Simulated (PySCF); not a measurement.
BaF2, charge +1, doublet, geometry from GFN2-xTB (such geometries of metal compounds can be far from the true shape) (a state made from the parent by changing its charge; the spin is typed, not shown lowest) (core potentials on Ba).

PySCF was given this input:
```python
from pyscf import gto, scf, dft, solvent

mol = gto.M(
    atom='''
Ba    0.428049    0.060398   -0.067330
F    -1.651668    0.950858   -0.803154
F    -1.011749   -1.326666    1.222095
''',
    basis='def2-svpd',
    ecp={'Ba': 'def2-svpd'},
    charge=1,
    spin=1,
    verbose=3,
)

mf = dft.UKS(mol)
mf.xc = 'pbe0'
mf = mf.PCM()
mf.with_solvent.method = 'COSMO'
mf.with_solvent.eps = 4.7113
mf.kernel()
mf.analyze()
```

Question: What does this run give for the number of basis functions, HOMO energy?

Answer: 
- number of basis functions = 72
- HOMO energy = -11.31 eV

These values belong to the state on which the SCF converged, which isn't shown to be the lowest.

Question: Roughly what does it cost on one core?

Answer: roughly 17 core-seconds.
